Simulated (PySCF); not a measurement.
From one molecule to another.

First species: C4H2F5O (charge +1).
InChI=1S/C4H2F5O/c5-3(6,1-2-10)4(7,8)9/h1H2/q+1

Second species: C6H10F2.
SMILES: `CCC/C(F)=C(/C)F`

Levels: PBE0/def2-SVPD for HOMO energy, LUMO energy, HOMO–LUMO gap, static isotropic polarisability and electronic spatial extent ⟨r²⟩ about the centre of nuclear charge; TDDFT PBE0/def2-SVPD for lowest singlet excitation; TDA PBE0/def2-SVPD for lowest triplet excitation (Tamm–Dancoff); GFN2-xTB for rotational constant A and rotational constant C. Geometries: GFN2-xTB. Each species is one conformer at its optimised geometry, gas phase, non-relativistic unless stated; the electronic structure was computed with PySCF and density fitting.

Dipoles, sizes and rotational constants follow the conformer. The torsions of the flexible species, by atom-mapped SMILES:
- `[O+:1]#[C:2][CH2:3][C:4]([F:5])([F:6])[C:7]([F:8])([F:9])[F:10]`: C2–C3–C4–F5 -62°, C3–C4–C7–F8 64°
- `[CH3:1][CH2:2][CH2:3]/[C:4]([F:5])=[C:6](/[CH3:7])[F:8]`: C1–C2–C3–C4 -65°, C2–C3–C4–F5 -68°

| property | column X | column Y |
| --- | --- | --- |
| HOMO energy | -15.74 eV | -6.87 eV |
| LUMO energy | -8.66 eV | 0.50 eV |
| HOMO–LUMO gap | 7.08 eV | 7.37 eV |
| lowest singlet excitation | 5.97 eV | 6.39 eV |
| lowest triplet excitation (Tamm–Dancoff) | 5.51 eV | 4.33 eV |
| static isotropic polarisability | 50.1 au | 75.6 au |
| electronic spatial extent ⟨r²⟩ about the centre of nuclear charge | 1166 bohr² | 1119 bohr² |
| rotational constant A | 1.822 GHz | 2.773 GHz |
| rotational constant C | 0.983 GHz | 1.142 GHz |

Task: Which column belongs to which species?

Result: Column X is the first species and column Y the second. The first has 12 atoms and 78 electrons, the second 18 and 64; their charges are +1 and 0, their HOMO energies -15.74 eV and -6.87 eV.

Task: How does each property change from the first species to the second?

Result: HOMO energy +8.87 eV; LUMO energy +9.16 eV; HOMO–LUMO gap +0.29 eV; lowest singlet excitation +0.42 eV; lowest triplet excitation (Tamm–Dancoff) -1.18 eV; static isotropic polarisability +25.5 au; electronic spatial extent ⟨r²⟩ about the centre of nuclear charge -47 bohr²; rotational constant A +0.951 GHz; rotational constant C +0.159 GHz.

On the first: No computed singlet falls in the visible range (750 to 380 nm, 1.65 to 3.26 eV); S1 lies 2.71 eV above its blue end. The 8 singlets span 5.97 to 7.96 eV, and their oscillator strengths add up to 0.11.

On the second: The polarisability is 11.20 Å³ as a volume (1 au = 0.148185 Å³), or 1.18 au for each of the 64 electrons. The vertical singlet–triplet gap S1 − T1 is 2.06 eV (TDDFT singlet less Tamm–Dancoff triplet; S1: HOMO→LUMO+1, weight 0.54, beside HOMO→LUMO, weight 0.44; T1: HOMO→LUMO, weight 0.59).

Of two timed runs behind this (TDDFT PBE0/def2-SVPD; inputs of 12 to 18 atoms), the shorter needed 61 s of wall time and the longer 78 s, on one thread of Arm Neoverse N1 or Arm Neoverse V1. The hosts were shared, so the times are rough.
